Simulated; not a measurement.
# Relative stability

The two ends of one reaction step of CH9AsBN, singlet (PBE0-D4/def2-TZVP).

A:

B1  (-0.616, 1.057, 0.281)
N2  (0.193, -0.227, 0.846)
C3  (-0.043, -1.494, 0.136)
H4  (-0.452, 1.930, 1.103)
H5  (-1.773, 0.719, 0.175)
H6  (1.184, -0.001, 0.820)
As7  (0.135, 1.730, -1.531)
H8  (-0.054, -0.338, 1.826)
H9  (0.232, -1.356, -0.908)
H10  (0.538, -2.307, 0.573)
H11  (-1.106, -1.723, 0.189)
H12  (1.622, 1.590, -1.187)
H13  (0.141, 0.421, -2.322)
(Å)

B:

B1  (-1.402, 0.586, 0.885)
N2  (-0.451, -0.401, 1.083)
C3  (-0.262, -1.595, 0.294)
H4  (-1.434, 1.515, 1.638)
H5  (-2.165, 0.479, -0.033)
H6  (2.134, 1.056, -0.393)
As7  (1.147, 1.813, -1.270)
H8  (0.191, -0.316, 1.855)
H9  (-0.991, -1.604, -0.516)
H10  (0.740, -1.632, -0.146)
H11  (-0.403, -2.500, 0.893)
H12  (2.206, 2.066, -2.337)
H13  (0.689, 0.534, -1.954)
(Å)

Program: an electronic-structure code. Basis: def2-TZVPP. Cores are frozen in the correlated methods. Filled d shells of the heavier atoms are correlated. The def2 sets are not built for correlating such inner shells, so the correlated values are less sure here. B3LYP uses VWN-RPA correlation.

Q: Which structure is lower at CCSD(T), and by how much? (To be estimated.)

A: The calculation gives: A, by 8.9 kJ/mol (electronic energy, against the other). By their contacts, A is CH₉AsBN ([CH3][NH2][BH2][AsH2]) and B is a complex of CH₆BN ([BH2][NH][CH3]) + AsH₃.

Q: Do the other methods give the same order? (A judgement: the text doesn't fix the answer.)

A: By the calculation: Not all: BLYP-D4, B3LYP-D4, BHLYP-D4, CAM-B3LYP-D4, B2PLYP, HF give the other order.

```tsv
method	E(B) − E(A) (kJ/mol)
SPW92	39.2
PBE-D4	14.1
BLYP-D4	-11.5
r2SCAN-D4	10.4
B97M-V	0.3
PBE0-D4	18.9
B3LYP-D4	-6.1
r2SCAN0-D4	15.0
BHLYP-D4	-3.8
CAM-B3LYP-D4	-3.6
wB97X-V	7.3
wB97M-V	4.8
B2PLYP	-3.1
PBE-QIDH	21.5
RPA on PBE	1.3
HF	-30.6
MP2	16.5
CCSD	4.7
CCSD(T)	8.9
```

The T1 diagnostic stays at or below 0.012.

Labels in which every atom is bracketed show which atoms are joined, not bond orders.

For scale, one of the runs: CCSD(T)/def2-TZVPP, 267 basis functions, launched by `dft run in.yaml --threads 8 --pin off --events-out ev --progress --plain --max-ram 19148MiB`. Hardware: 8 CPU threads of an Arm Neoverse V2, shared host. Wall time 110 s; peak host memory 7 GiB.
